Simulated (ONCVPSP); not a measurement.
## What one change does to a pseudopotential (polonium (Po), ONCV)

```
Element                 : Po
Generator               : ONCVPSP 4.0.1
Type                    : optimised norm-conserving Vanderbilt (ONCV)
Functional              : PBEsol
Relativity              : fully relativistic
Frozen core             : [Xe] 4f14 5d10
Valence charge          : 6
Reference configuration : 6s1 6p5
Partial waves           : 6s: rc 1.65 bohr, ncon 3, nbas 6, qcut 3.4 1/bohr, 1 projector; 6p: rc 2.45 bohr, ncon 4, nbas 7, qcut 4 1/bohr, 2 projectors, debl 2.7 Ha
Local potential         : polynomial inside 1.60 bohr (lpopt 5, dvloc0 0 Ha)
Core correction         : polynomial model core, fcfact 0.45
```

Open shells are filled in proportion to 2j + 1.

Change: local potential polynomial inside 1.65 bohr (lpopt 5, dvloc0 3 Ha).

Cutoffs: the cutoffs (Ha) at which the residual kinetic energy of the hardest occupied pseudo-wave falls to 1 and 0.1 mHa per electron; they do not see the model core or the augmentation charge, which bear on the density cutoff. Errors are all-electron minus pseudo energies relative to the spin-unpolarised reference configuration.

Question: What does the change do?

Answer: The potential gets neither clearly harder nor softer (14 Ha and 28 Ha → 14 Ha and 28 Ha); both files keep a bound ghost (s); the number of tests with a reliable result goes from 4 to 3; the errors of the 3 common tests hardly move; the range in which the s phases agree narrows (upper end 2.5 → -0.3); the range in which the p1/2 phases agree widens (upper end 3.3 → 4.7).

| quantity | base | changed |
| --- | --- | --- |
| cutoff, loose | 14 Ha | 14 Ha |
| cutoff, tight | 28 Ha | 28 Ha |
| bound ghosts | s | s |
| GHOST(+) flags under 300 eV | p3/2 at 69.7 eV, p1/2 at 94.6 eV | p3/2 at 120.0 eV, p1/2 at 132.2 eV |
| tests with a reliable result | 4 of 4 | 3 of 4 |
| error for 6s2 6p3, meV [ΔE -1.78 eV] | -12 | -11 |
| error for 6s2 6p2, meV [ΔE 15.48 eV] | -24 | -23 |
| error for 6s2 6p1, meV [ΔE 41.28 eV] | -102 | -88 |
| s: phases at 1.68 bohr within 0.05 rad from the reference energy up to (Ha; the scan ends near 5) | 2.5 | -0.3 |
| p3/2: phases at 2.49 bohr within 0.05 rad from the reference energy up to (Ha; the scan ends near 5) | 3.0 | 3.1 |
| p1/2: phases at 2.49 bohr within 0.05 rad from the reference energy up to (Ha; the scan ends near 5) | 3.3 | 4.7 |
| rms error of d²Exc/dni dnj with the model core, mHa | 2.23 | 2.23 |

 A true bound ghost makes a file unfit for plane-wave use even where its test errors are small: the radial tests pick states by their node count and pass the ghost by.

The phases are scanned on a grid, which can step over a narrow ghost, so a range of agreement may be shorter than given.

Timing: of two timed runs behind this, the shorter needed 7.9 s of wall time and the longer 8.4 s, on one thread (processor not recorded).
